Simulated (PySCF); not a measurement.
Finite-field polarisability of N⁺ (nitrogen, charge +1)

[He] 2s2 2p2, high-spin 3P determinant. Computed with PySCF 2.14 in ANO-RCC-VTZP, with the spin-free X2C one-electron Hamiltonian (Gaussian nucleus). Frozen: 1s2. Energy changes in a uniform field (μhartree):

```tsv
axis	F (au)	HF	MP2	CCSD	CCSD(T)
x	0.0072	-101.179	-90.963	-92.026	-92.095
x	0.0144	-404.687	-363.944	-368.131	-368.402
y	0.0073	-100.684	-96.170	-94.798	-94.794
y	0.0146	-402.733	-384.702	-379.217	-379.201
```

By symmetry the remaining axis equals y.

(1) Derive α along x at CCSD(T) from the two fields.

(2) And the mean polarisability at each level?

The basis has no added diffuse functions, which lowers α.

## Answers

(1) With ΔE = −αF²/2 − γF⁴/24, α = −(16 ΔE(F) − ΔE(2F))/(6F²) = 3.553 bohr³.

(2) The components xx, yy, zz at CCSD(T) are 3.553, 3.558, 3.558, the third axis being equal by symmetry to one of the two computed. Means: HF 3.820, MP2 3.576, CCSD 3.555, CCSD(T) 3.556 bohr³.
